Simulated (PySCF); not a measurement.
Precursor series W Cl-CH3. Isolated molecules, 0 K electronic values unless said otherwise. One relaxed conformer stands for each flexible species; it need not be the lowest. In the def2 sets, heavy atoms carry core potentials. All members: neutral, multiplicity 1. Level: B3LYP-D3(BJ)/def2-TZVP // PBE-D3(BJ)/def2-SVP (PySCF), beside PBE-D3(BJ)/def2-TZVP // PBE-D3(BJ)/def2-SVP (PySCF) at the same geometries. B3LYP has the VWN-RPA correlation part, as in Gaussian.  Orbital energies are measured against the vacuum level.

```csv
species,"LUMO, PBE (eV)","LUMO, B3LYP-D3(BJ) (eV)"
[W(Cl)6],-5.74,-5.47
[W(Cl)5(CH3)],-5.47,-5.10
[W(Cl)4(CH3)2],-5.16,-4.67
[W(Cl)3(CH3)3],-4.50,withheld
[W(Cl)(CH3)5],-3.67,-2.99
[W(CH3)6],-2.89,-2.22
```

Problem. Fit y = a + b·x, y being the LUMO at the first level, to the 5 complete rows by least squares, with x = the PBE value in eV. Give a, b and the rms residual, and predict the withheld value.

Solution. Means of the 5 rows: x̄ = -4.586, ȳ = -4.09 eV. Σ(x − x̄)² = 6.1581 and Σ(x − x̄)(y − ȳ) = 6.9974, so b = 1.136 and a = ȳ − b·x̄ = 1.120 eV. The rms residual is 0.058 eV. At x = -4.5 the line gives -3.99 eV. The run for [W(Cl)3(CH3)3] gave -3.95 eV, so the line is off by 0.04 eV, within twice the rms residual.

Codes: PySCF.
